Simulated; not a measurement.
A geometry optimisation was started from the structure below. C2H6AlN (intended: SMILES [H]/N=C\[CH2][AlH2]), positions of N2 and C3 exchanged; pre-relaxed with PBE/def2-TZVP. The geometry shown is the pre-relaxed one.

```xyz
10

H     -2.4383     0.3566    -0.1855
N     -0.8229    -0.6078    -0.6797
C     -2.0254    -0.2472    -1.0340
C     -0.0453    -0.3106     0.5567
Al     1.6181     0.7359     0.2289
H     -0.2904    -1.1653    -1.3555
H      0.2060    -1.2669     1.0528
H     -0.7212     0.2254     1.2420
H      2.1912     1.6953     1.3669
H      2.3280     0.5844    -1.1927
```
Charge 0, spin multiplicity 1.

Question: Does this structure survive relaxation with frozen-core MP2/def2-TZVP, restricted as run, and what comes out?

Answer: After 13 energy evaluations the energy has fallen by 0.43 kcal/mol and it keeps the bonding that the shown geometry already has, which is not the intended one, SMILES [CH]N[CH2][AlH2]. The end point (C1): minimum.

Final geometry:
```xyz
10

H     -2.3666     0.4040    -0.2245
N     -0.8012    -0.6336    -0.6636
C     -1.9819    -0.2341    -1.0464
C     -0.0463    -0.3202     0.5665
Al     1.5904     0.7526     0.2185
H     -0.2975    -1.2291    -1.3154
H      0.1926    -1.2588     1.0824
H     -0.7303     0.2213     1.2265
H      2.2106     1.6241     1.3761
H      2.2300     0.6736    -1.2203
```

Another start of this set ends 75.1 kcal/mol lower at this level ([CH2][CH][NH][AlH2]; Cs). The multiplicity was held at 1; other spin states were not compared, and one may lie lower. Bonds are judged by distance (1.2 times the sum of covalent radii, 1.32 for bridging hydrogen, 1.5 where pieces are held stiffly; atoms across a flat four-ring of two O, N, S or halogen bridges, and doubly bridged s-block atoms, are not joined).
